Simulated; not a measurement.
# A reaction path, image by image

CH₄BClO, closed shell, from CH₄BClO ([CH3][B]([OH])[Cl]) to a complex of BClO + CH₄; wB97X-V/def2-SVP. Settings:

```yaml
hamiltonian: {xc: {name: wB97X-V}}
neb:
  images: 5
  climbing: false
  max_iterations: 40
  initial_path: idpp
  spring: 1.0
```

First end:

```xyz
8
angstrom
B -0.4658 -0.1596 -0.5158
C 0.4171 0.5471 0.5638
O -0.4301 -1.4761 -0.8103
H 0.2085 -1.9588 -0.2790
Cl -1.6213 0.7963 -1.4563
H -0.2176 1.0409 1.3052
H 1.0134 1.3395 0.1024
H 1.0956 -0.1293 1.0901
```

Second end:

```
8
angstrom
B -1.5455 -0.0012 -1.5838
C 0.9352 -0.0931 0.9345
O -1.4486 -1.1847 -1.7823
H 0.5550 -0.9228 0.3389
Cl -1.6902 1.6509 -1.3148
H 0.1213 0.3533 1.5061
H 1.3761 0.6587 0.2796
H 1.6965 -0.4610 1.6217
```

The ends were relaxed with PBE0-D4 in triple zeta, so they are not quite minima here (largest force components 0.23 and 0.38 eV/Å).

Energies along the converged band: It took 11 iterations. Path lengths are measured after rigid turns and shifts between images are taken out.
| image | path length (Å) | energy (kcal/mol) |
| --- | --- | --- |
| 0 | 0.00 | 0.00 |
| 1 | 0.56 | 11.34 |
| 2 | 1.13 | 57.92 |
| 3 | 1.69 | 51.23 |
| 4 | 2.26 | 29.68 |
| 5 | 2.83 | 23.61 |
| 6 | 3.39 | 23.23 |
Energies count from the first end.

The images between the ends:
Image 1:
```json
{"atom": "B1", "x (Å)": "-0.5496", "y (Å)": "-0.1339", "z (Å)": "-0.5959"}
{"atom": "C2", "x (Å)": "0.4336", "y (Å)": "0.4021", "z (Å)": "0.5437"}
{"atom": "O3", "x (Å)": "-0.4636", "y (Å)": "-1.4560", "z (Å)": "-0.8389"}
{"atom": "H4", "x (Å)": "0.2240", "y (Å)": "-1.5209", "z (Å)": "-0.1526"}
{"atom": "Cl5", "x (Å)": "-1.6358", "y (Å)": "0.9780", "z (Å)": "-1.4254"}
{"atom": "H6", "x (Å)": "-0.2007", "y (Å)": "0.8574", "z (Å)": "1.3153"}
{"atom": "H7", "x (Å)": "1.0684", "y (Å)": "1.1665", "z (Å)": "0.0768"}
{"atom": "H8", "x (Å)": "1.1236", "y (Å)": "-0.2932", "z (Å)": "1.0771"}
```

Image 2:
```json
{"atom": "B1", "x (Å)": "-0.6607", "y (Å)": "-0.1840", "z (Å)": "-0.7233"}
{"atom": "C2", "x (Å)": "0.4965", "y (Å)": "0.2459", "z (Å)": "0.5685"}
{"atom": "O3", "x (Å)": "-0.5709", "y (Å)": "-1.4691", "z (Å)": "-0.9518"}
{"atom": "H4", "x (Å)": "0.1653", "y (Å)": "-1.0905", "z (Å)": "-0.1040"}
{"atom": "Cl5", "x (Å)": "-1.5826", "y (Å)": "1.1772", "z (Å)": "-1.3205"}
{"atom": "H6", "x (Å)": "-0.1756", "y (Å)": "0.6925", "z (Å)": "1.3101"}
{"atom": "H7", "x (Å)": "1.1043", "y (Å)": "1.0046", "z (Å)": "0.0625"}
{"atom": "H8", "x (Å)": "1.2236", "y (Å)": "-0.3768", "z (Å)": "1.1584"}
```

Image 3:
```json
{"atom": "B1", "x (Å)": "-0.8356", "y (Å)": "-0.2542", "z (Å)": "-0.9221"}
{"atom": "C2", "x (Å)": "0.5939", "y (Å)": "0.1340", "z (Å)": "0.6408"}
{"atom": "O3", "x (Å)": "-0.7867", "y (Å)": "-1.4558", "z (Å)": "-1.1688"}
{"atom": "H4", "x (Å)": "0.2374", "y (Å)": "-0.7894", "z (Å)": "0.0452"}
{"atom": "Cl5", "x (Å)": "-1.5123", "y (Å)": "1.3105", "z (Å)": "-1.2149"}
{"atom": "H6", "x (Å)": "-0.1396", "y (Å)": "0.5975", "z (Å)": "1.3181"}
{"atom": "H7", "x (Å)": "1.1346", "y (Å)": "0.9078", "z (Å)": "0.0747"}
{"atom": "H8", "x (Å)": "1.3082", "y (Å)": "-0.4503", "z (Å)": "1.2269"}
```

Image 4:
```json
{"atom": "B1", "x (Å)": "-1.1267", "y (Å)": "-0.2334", "z (Å)": "-1.2116"}
{"atom": "C2", "x (Å)": "0.7164", "y (Å)": "0.0614", "z (Å)": "0.7479"}
{"atom": "O3", "x (Å)": "-0.9820", "y (Å)": "-1.4232", "z (Å)": "-1.3618"}
{"atom": "H4", "x (Å)": "0.2962", "y (Å)": "-0.7325", "z (Å)": "0.1178"}
{"atom": "Cl5", "x (Å)": "-1.4930", "y (Å)": "1.4227", "z (Å)": "-1.1679"}
{"atom": "H6", "x (Å)": "-0.0660", "y (Å)": "0.5239", "z (Å)": "1.3688"}
{"atom": "H7", "x (Å)": "1.2037", "y (Å)": "0.8327", "z (Å)": "0.1321"}
{"atom": "H8", "x (Å)": "1.4514", "y (Å)": "-0.4515", "z (Å)": "1.3747"}
```

Image 5:
```json
{"atom": "B1", "x (Å)": "-1.3563", "y (Å)": "-0.1711", "z (Å)": "-1.4311"}
{"atom": "C2", "x (Å)": "0.8269", "y (Å)": "0.0084", "z (Å)": "0.8482"}
{"atom": "O3", "x (Å)": "-1.2141", "y (Å)": "-1.3589", "z (Å)": "-1.5835"}
{"atom": "H4", "x (Å)": "0.4085", "y (Å)": "-0.7898", "z (Å)": "0.2189"}
{"atom": "Cl5", "x (Å)": "-1.5693", "y (Å)": "1.4965", "z (Å)": "-1.2294"}
{"atom": "H6", "x (Å)": "0.0271", "y (Å)": "0.4676", "z (Å)": "1.4488"}
{"atom": "H7", "x (Å)": "1.2943", "y (Å)": "0.7768", "z (Å)": "0.2140"}
{"atom": "H8", "x (Å)": "1.5827", "y (Å)": "-0.4294", "z (Å)": "1.5142"}
```

The band counts as converged below 0.05 eV/Å. The run took about 2.5 min on 2 CPU threads of an Intel Xeon 6975P-C (shared host).
